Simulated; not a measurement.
Species: Se VIII. Configuration: [Ne] 3s1 3p6 3d9 4s1 (not the ground configuration). Calculated with a radial shooting solver on a logarithmic mesh with Libxc functionals: scalar-relativistic Kohn-Sham, LDA (Slater exchange, VWN5 correlation), spin-polarised, spherical densities, finite nucleus; open shells are filled with parallel spins first; Fermi nuclear charge, rms radius 4.14 fm.

Unscreened Slater integrals over Kohn-Sham orbitals (cm^-1). They are taken over the spin-up orbitals.

integral,value
"F0(4s,4s)",143030
"F0(4s,3d)",179560
"G2(4s,3d)",17666
"F0(4s,3p)",179750
"G1(4s,3p)",15496
"F0(4s,3s)",180060
"G0(4s,3s)",11508
"F0(3d,3d)",347530
"F2(3d,3d)",168750
"F4(3d,3d)",106670
"F0(3d,3p)",345010
"F2(3d,3p)",166790
"G1(3d,3p)",199860
"G3(3d,3p)",125010
"F0(3d,3s)",347320
"G2(3d,3s)",152670
"F0(3p,3p)",346250
"F2(3p,3p)",174110
"F0(3p,3s)",348320
"G1(3p,3s)",230390
"F0(3s,3s)",350830

Derived for the open shells (J is the average intra-shell exchange parameter used in DFT+U). 3d: Racah B = F2/49 - 5 F4/441 = 2235 cm^-1, C = 35 F4/441 = 8466 cm^-1, C/B = 3.79, F4/F2 = 0.632, J = (F2 + F4)/14 = 19670 cm^-1.

Time and hardware: the run behind this took 0.24 s (wall time) on one thread (processor not recorded).
